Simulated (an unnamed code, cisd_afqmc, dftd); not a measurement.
Species: H4SiO, charge 0, singlet. H4SiO (hydroxysilane, SMILES [SiH3]O).
B3LYP-D3(BJ)/def2-TZVP minimum from the unnamed code:
```
Si
O 1 1.6528
H 2 0.9599 1 118.60
H 1 1.4758 2 105.81 3 180.00
H 1 1.4841 4 109.91 2 -120.66
H 1 1.4841 4 109.91 5 -118.68
```

Wanted: enthalpy of formation at 298 K (by atomisation, with harmonic B3LYP-D3(BJ) thermal terms and the atoms' measured values of the G2/97 table; no spin-orbit terms), in kJ/mol. Radicals and triplets start from unrestricted determinants; spin-orbit coupling is neglected. Cores are frozen in correlated methods. Rows without X2C or -DK are non-relativistic. AFQMC/CISD: phaseless, guided by CISD from CCSD amplitudes; bars are statistical, one sigma. Outlying blocks are dropped, and bars are widened where a walk drifts. Over all cases where full CI ran beside it in this data, AFQMC minus full CI had a median of +0.1 mEh and passed +0.4 mEh in a tenth of the cases. CBS(X,Y): correlation extrapolated as X^-3, Hartree-Fock from the larger set (Q,5: extrapolated as (X+1)exp(-9√X)). A bracket is a step between two methods taken in the basis named. The functionals are non-relativistic, so their misses hold any scalar relativity. 'core' is core correlation in cc-pwCVTZ (1s frozen past Ne), 'X2C' scalar relativity in cc-pVTZ-DK, both at CCSD(T). Where a partner has so few electrons that a lower coupled-cluster level is exact, that level stands in.

```
level                                                                                        program  enthalpy of formation at 298 K (kJ/mol)  difference against the last row
------------------------------------------------------------------------------------  --------------  ---------------------------------------  -------------------------------
HF/cc-pV(5+d)Z                                                                               unnamed                                    209.8                            499.3
PBE0-D4/def2-TZVPD                                                                   unnamed + dftd4                                   -238.9                             50.6
CAM-B3LYP/def2-TZVPD                                                                         unnamed                                   -283.9                              5.6
CCSD/cc-pV(D+d)Z                                                                             unnamed                                   -104.6                            184.9
CCSD/CBS(cc-pV(T+d)Z,cc-pV(Q+d)Z)                                                            unnamed                                   -275.2                             14.3
CCSD/CBS(cc-pV(Q+d)Z,cc-pV(5+d)Z)                                                            unnamed                                   -272.8                             16.7
CCSD(T)/cc-pV(T+d)Z                                                                          unnamed                                   -238.5                             51.0
AFQMC/CISD/cc-pV(D+d)Z                                                                    cisd_afqmc                             -118.0 ± 1.2                            171.5
CCSD(T)/CBS(cc-pV(Q+d)Z,cc-pV(5+d)Z) + [CCSDT(Q) - CCSD(T)]/cc-pV(D+d)Z + core + X2C         unnamed                                   -291.3                             -1.8
CCSD(T)/CBS(cc-pV(Q+d)Z,cc-pV(5+d)Z) + [CCSDT(Q) - CCSD(T)]/cc-pV(T+d)Z + core + X2C         unnamed                                   -289.5                              0.0
```
